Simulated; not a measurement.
An input meant for Ge₄O₉H₂ (charge 0, singlet; atoms displaced at random, 0.08 Å in each coordinate).

```yaml
crystal:
  periodic: [false, false, false]
  atoms:
    - {symbol: Ge, position_ang: [-0.793262, -0.040095, 0.599117]}
    - {symbol: Ge, position_ang: [1.171954, -0.967180, -0.859611]}
    - {symbol: Ge, position_ang: [-0.484412, 2.377546, 2.157307]}
    - {symbol: Ge, position_ang: [-1.586978, -1.974988, -1.813017]}
    - {symbol: O, position_ang: [-0.815063, 3.455240, 3.365644]}
    - {symbol: O, position_ang: [-2.236857, -0.833815, -0.315315]}
    - {symbol: D, position_ang: [-2.715914, -2.806032, -2.548542]}
    - {symbol: O, position_ang: [-1.426378, 0.896374, 1.778218]}
    - {symbol: O, position_ang: [0.085399, -1.856248, -1.795205]}
    - {symbol: O, position_ang: [0.863398, 2.763368, 0.907741]}
    - {symbol: O, position_ang: [2.988323, -1.151779, -1.174693]}
    - {symbol: O, position_ang: [0.372322, 0.716393, -0.659864]}
    - {symbol: O, position_ang: [0.543681, -1.428350, 0.992268]}
    - {symbol: H, position_ang: [0.674164, 2.041666, 0.257101]}
    - {symbol: H, position_ang: [3.482087, -0.790618, -0.544623]}
basis:
  gaussian: {orbitals: ANO-RCC-VTZP}
hamiltonian: {xc: {name: RPBE}, pseudopotentials: {relativity: scalar}}
scf: {omitted_lower_state_checks: [starts]}
output: {forces: true}
```

```sh
$ dft run in.yaml --threads 4 --pin off --events-out ev --progress --plain --max-ram 6963MiB
```

Q: Predict how the program answers.

A: The input was rejected before any iteration. An element symbol is wrong.
```
Error: YAML parse error: error: line 10 column 16: `D` is not an element symbol (H … Og, case-exact)
 8 |     - {symbol: O, position_ang: [-0.815063, 3.455240, 3.365644]}
 9 |     - {symbol: O, position_ang: [-2.236857, -0.833815, -0.315315]}
10 |     - {symbol: D, position_ang: [-2.715914, -2.806032, -2.548542]}
11 |     - {symbol: O, position_ang: [-1.426378, 0.896374, 1.778218]}
12 |     - {symbol: O, position_ang: [0.085399, -1.856248, -1.795205]}
```

Cost: the run behind this (15 atoms in its input) lasted 0.05 s of wall time on 4 threads of Intel Xeon at 2.5 GHz. The host was shared, and the program was a development build.
